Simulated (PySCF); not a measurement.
C₂H₄BFO₂, SMILES O[C@@H]1COB1F.

Geometry: PBE0-D3(BJ)/def2-SVP. The structure was generated by enumeration; whether it is a known compound was not checked. Other conformers were not sampled.

Two levels are set side by side: TDDFT-PBE/def2-SVPD (PySCF) and TDDFT-ωB97X/def2-SVPD (PySCF). Vertical, same geometry. The lowest singlet is HOMO→LUMO 99 % with PBE and HOMO→LUMO 83 % with the other functional; states are paired by order. Differences are taken from unrounded values.

| quantity | TDDFT-ωB97X |
|---|---|
| lowest singlet excitation (eV) | 6.56 |
| lowest triplet excitation (TDA) (eV) | 6.05 |

Task: What does TDDFT-PBE give, and how far is it from TDDFT-ωB97X? (An estimate is asked for; the answer gives what the named calculation found.)

Result: 
```
quantity                              TDDFT-PBE  TDDFT-PBE minus TDDFT-ωB97X
------------------------------------  ---------  ---------------------------
lowest singlet excitation (eV)             5.29                        -1.27
lowest triplet excitation (TDA) (eV)       4.90                        -1.15
```

Functionals without exact exchange tend to place singlet excitations lower, as here. Differences between two approximate levels are no errors against the true value.

Rough cost on one machine, each run with all the roots and properties that it gave: TDDFT-ωB97X against TDDFT-PBE about 7 times.
